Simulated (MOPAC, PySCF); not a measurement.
C3H6N2, SMILES `CN(C)C#N`, neutral singlet in the gas phase. 

Cartesian coordinates (Å):
```xyz
11

C     -1.1284    -0.6314    -0.2599
N      0.0394     0.2495    -0.3085
C      1.2456    -0.2343     0.3647
C     -0.1859     1.5655    -0.2885
N     -0.3722     2.7226    -0.3161
H     -1.4907    -0.7816     0.7731
H     -0.8526    -1.6062    -0.6860
H     -1.9352    -0.1974    -0.8615
H      2.0656     0.4717     0.1911
H      1.0941    -0.3493     1.4532
H      1.5203    -1.2093    -0.0617
```
Charge 0, multiplicity 1.

All levels are single points at this geometry (PBE-D3(BJ)/def2-TZVP); Pople sets use spherical d functions. Orbital energies aren't observables, and empty levels follow the basis.

```json
[
 {"level": "PBE-D3(BJ)/def2-TZVP in PySCF", "HOMO (eV)": "-5.80", "LUMO (eV)": "-0.24", "gap (eV)": "5.56", "dipole (D)": "4.88", "vertical IE, Delta-SCF (eV)": "–"},
 {"level": "B3LYP/6-311+G** in PySCF", "HOMO (eV)": "-6.93", "LUMO (eV)": "-0.32", "gap (eV)": "6.61", "dipole (D)": "5.03", "vertical IE, Delta-SCF (eV)": "–"},
 {"level": "B3LYP/6-31G* in PySCF", "HOMO (eV)": "-6.56", "LUMO (eV)": "1.10", "gap (eV)": "7.67", "dipole (D)": "4.74", "vertical IE, Delta-SCF (eV)": "9.08"},
 {"level": "M06-2X/6-31G* in PySCF", "HOMO (eV)": "-8.12", "LUMO (eV)": "2.43", "gap (eV)": "10.55", "dipole (D)": "4.73", "vertical IE, Delta-SCF (eV)": "–"},
 {"level": "PBE/6-31G* in PySCF", "HOMO (eV)": "-5.46", "LUMO (eV)": "0.19", "gap (eV)": "5.64", "dipole (D)": "4.68", "vertical IE, Delta-SCF (eV)": "8.89"},
 {"level": "SVWN5/6-31G* in PySCF", "HOMO (eV)": "-5.57", "LUMO (eV)": "-0.04", "gap (eV)": "5.53", "dipole (D)": "4.76", "vertical IE, Delta-SCF (eV)": "9.07"},
 {"level": "HF/3-21G in PySCF", "HOMO (eV)": "-9.88", "LUMO (eV)": "6.07", "gap (eV)": "15.95", "dipole (D)": "4.85", "vertical IE, Delta-SCF (eV)": "–"},
 {"level": "PM3 in MOPAC", "HOMO (eV)": "-9.46", "LUMO (eV)": "1.04", "gap (eV)": "10.50", "dipole (D)": "3.98", "vertical IE, Delta-SCF (eV)": "–"},
 {"level": "PM6 in MOPAC", "HOMO (eV)": "-9.36", "LUMO (eV)": "1.06", "gap (eV)": "10.41", "dipole (D)": "4.98", "vertical IE, Delta-SCF (eV)": "–"}
]
```
